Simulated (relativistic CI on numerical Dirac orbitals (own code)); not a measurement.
# Energy levels of Bh70+

Computed by Dirac-Coulomb-Breit CI, KLI orbitals optimised for each configuration, QED by a radiative potential, unscaled Slater integrals (own radial code, finite nucleus).

Configuration list (outside the closed core [Ar] 3d10): 4s²4p⁶4d, 4s²4p⁶4f, 4s²4p⁵4d², 4s²4p⁵4d4f, 4s4p⁶4d², 4s4p⁶4d4f, 4s²4p⁶5s, 4s²4p⁶5p, 4p⁶4d³, 4p⁵4d⁴, 4p⁵4d³4f, 4s4p⁶4f², 4s4p⁵4f³, 4p⁶4f³. Double excitations out of closed p, d and f shells are left out; levels of such configurations are missing from the list, as are those of other unlisted configurations, and high levels can miss mixing partners.

The lowest level is 4s²4p⁶4d ²D3/2, with 100 % of that term; Hund's rules for 4s²4p⁶4d give ²D with J = 3/2, in agreement.

```
No.  Configuration  Term     J  E (10³ cm⁻¹)    %  Next component (%)  Landé g
  1       4s²4p⁶4d    ²D   3/2           0.0  100                        0.787
  2       4s²4p⁶4d    ²D   5/2        1052.8  100                        1.188
  3      4s²4p⁵4d²   ⁴D°   3/2        2255.1   34              27 ⁴F°    0.940
  4      4s²4p⁵4d²   ⁴D°   1/2        2288.6   77              21 ²P°    0.183
  5      4s²4p⁵4d²   ⁴F°   5/2        2308.4   32              24 ²D°    0.997
  6      4s²4p⁵4d²   ²G°   7/2        2319.4   35              28 ²F°    1.014
  7      4s²4p⁵4d²   ²P°   3/2        2445.7   36              18 ⁴P°    1.309
  8      4s²4p⁵4d²   ⁴D°   5/2        3264.6   47              21 ⁴P°    1.264
  9      4s²4p⁵4d²   ⁴G°   9/2        3304.0   69              20 ²G°    1.162
 10      4s²4p⁵4d²   ⁴F°   7/2        3320.3   42              31 ⁴D°    1.236
 11      4s²4p⁵4d²   ⁴D°   3/2        3350.7   47              34 ²D°    1.096
 12      4s²4p⁵4d²   ⁴P°   5/2        3354.9   37              34 ²F°    1.197
 13      4s²4p⁵4d²   ²H°  11/2        3366.5   76              24 ⁴G°    1.123
 14      4s²4p⁵4d²   ²G°   7/2        3375.1   45              30 ²F°    1.067
 15      4s²4p⁵4d²   ²S°   1/2        3407.3   36              29 ⁴P°    1.618
 16      4s²4p⁵4d²   ²G°   7/2        3443.1   34              33 ²F°    1.117
 17      4s²4p⁵4d²   ⁴D°   5/2        3446.9   46              40 ²D°    1.233
 18      4s²4p⁵4d²   ⁴S°   3/2        3468.8   38              28 ²D°    1.465
 19      4s²4p⁵4d²   ²G°   9/2        3476.8   66              20 ²H°    1.087
 20      4s²4p⁵4d²   ²F°   5/2        3520.4   48     38 4s²4p⁶4f ²F°    0.879
 21      4s²4p⁵4d²   ²D°   3/2        3655.5   47              24 ⁴F°    0.865
 22      4s²4p⁵4d²   ²P°   1/2        3724.2   74              20 ⁴D°    0.624
 23       4s²4p⁶4f   ²F°   5/2        3955.7   59    31 4s²4p⁵4d² ²F°    0.865
 24       4s²4p⁶4f   ²F°   7/2        4070.2   89     5 4s²4p⁵4d² ²F°    1.146
 25      4s²4p⁵4d²   ⁴G°  11/2        4350.7   76              24 ²H°    1.217
 26      4s²4p⁵4d²   ²D°   5/2        4393.8   53              19 ⁴P°    1.205
 27      4s²4p⁵4d²   ⁴F°   9/2        4417.8   52              41 ²G°    1.202
 28      4s²4p⁵4d²   ²F°   7/2        4456.8   48              41 ⁴D°    1.234
 29      4s²4p⁵4d²   ²P°   1/2        4475.7   60              26 ²S°    1.092
 30      4s²4p⁵4d²   ²P°   3/2        4610.2   55              23 ²D°    1.281
 31      4s²4p⁵4d²   ²F°   7/2        4633.1   44              27 ⁴D°    1.157
 32      4s²4p⁵4d²   ²P°   3/2        4747.6   57              17 ²D°    1.269
 33      4s²4p⁵4d²   ²D°   5/2        4775.5   58              15 ²F°    1.161
 34     4s²4p⁵4d4f    ⁴G   5/2        5870.6   83               12 ²F    0.623
 35     4s²4p⁵4d4f    ²I  11/2        5967.2   47               32 ⁴I    0.962
 36     4s²4p⁵4d4f    ⁴G   7/2        5979.5   35               34 ⁴H    0.874
 37     4s²4p⁵4d4f    ⁴F   3/2        6005.0   33               26 ²D    0.859
 38     4s²4p⁵4d4f    ⁴D   1/2        6010.2   62               33 ²P    0.315
 39     4s²4p⁵4d4f    ⁴H   9/2        6020.7   31               30 ²H    0.914
 40     4s²4p⁵4d4f    ²D   5/2        6024.5   29               26 ⁴F    1.015
 41     4s²4p⁵4d4f    ²F   7/2        6051.1   32               27 ²G    1.017
 42     4s²4p⁵4d4f    ⁴F   3/2        6092.8   68               15 ²D    0.586
 43     4s²4p⁵4d4f    ⁴F   5/2        6102.6   32               28 ⁴G    0.901
 44     4s²4p⁵4d4f    ²H   9/2        6143.0   39               28 ⁴H    0.989
 45     4s²4p⁵4d4f    ⁴G   7/2        6160.1   31               27 ²G    0.951
 46     4s²4p⁵4d4f    ⁴P   1/2        6177.1   44               25 ²S    1.788
 47     4s²4p⁵4d4f    ²D   5/2        6228.2   34               20 ²F    1.111
 48     4s²4p⁵4d4f    ²P   3/2        6241.3   29               23 ⁴D    1.227
 49     4s²4p⁵4d4f    ⁴D   7/2        6319.0   27               23 ⁴F    1.156
 50     4s²4p⁵4d4f    ²H  11/2        6349.3   38               29 ⁴G    1.135
 51     4s²4p⁵4d4f    ⁴F   9/2        6366.6   39               35 ⁴G    1.192
 52     4s²4p⁵4d4f    ⁴I  13/2        6392.8   48               40 ²I    1.099
 53     4s²4p⁵4d4f    ⁴D   7/2        6401.0   30               22 ²F    1.167
 54     4s²4p⁵4d4f    ²F   5/2        6401.2   40               21 ⁴D    1.057
 55     4s²4p⁵4d4f    ²G   9/2        6421.3   36               28 ²H    1.068
 56     4s²4p⁵4d4f    ²F   5/2        6457.7   51               23 ²D    0.966
 57     4s²4p⁵4d4f    ⁴G   9/2        6460.3   31               22 ²H    1.081
 58     4s²4p⁵4d4f    ²G   7/2        6473.8   41               18 ⁴D    1.039
 59     4s²4p⁵4d4f    ²D   3/2        6473.8   27               26 ²P    1.244
 60     4s²4p⁵4d4f    ⁴H  11/2        6493.8   36               28 ²H    1.067
 61     4s²4p⁵4d4f    ²G   7/2        6498.2   29               22 ⁴D    1.097
 62     4s²4p⁵4d4f    ²D   3/2        6508.4   45               28 ²P    1.027
 63     4s²4p⁵4d4f    ⁴P   5/2        6524.9   35               27 ²D    1.313
 64     4s²4p⁵4d4f    ²P   1/2        6534.9   48               28 ²S    1.115
 65     4s²4p⁵4d4f    ⁴F   5/2        7044.6   31               28 ⁴D    1.152
 66     4s²4p⁵4d4f    ⁴F   7/2        7057.9   39               19 ⁴G    1.120
 67     4s²4p⁵4d4f    ⁴P   3/2        7061.1   40               25 ⁴D    1.463
 68     4s²4p⁵4d4f    ⁴H  11/2        7076.1   42               41 ²H    1.099
 69     4s²4p⁵4d4f    ⁴G   9/2        7094.4   41               23 ⁴F    1.147
 70     4s²4p⁵4d4f    ²F   5/2        7109.7   36               21 ⁴D    1.057
```

Energies count from the lowest computed level; ° marks odd parity.

The mean weight of the leading LS term, summed over parents, in these 70 levels is 47 %, and that of the leading jj configuration (from the same eigenvectors) 97 %, so jj coupling describes them better and the LS labels are nominal.

At this charge energies of transitions that change n are usually good to better than 1 %, and those within a shell (Δn = 0) to a few per cent.

LS names give the leading component of a level, which can be under half, so a name can repeat, a term be missing and a line seem to break the LS rules.

Timing: the calculation behind this took 2.4 s of wall time on one thread of Arm Neoverse N1. The host was shared with other jobs, which can slow a run.
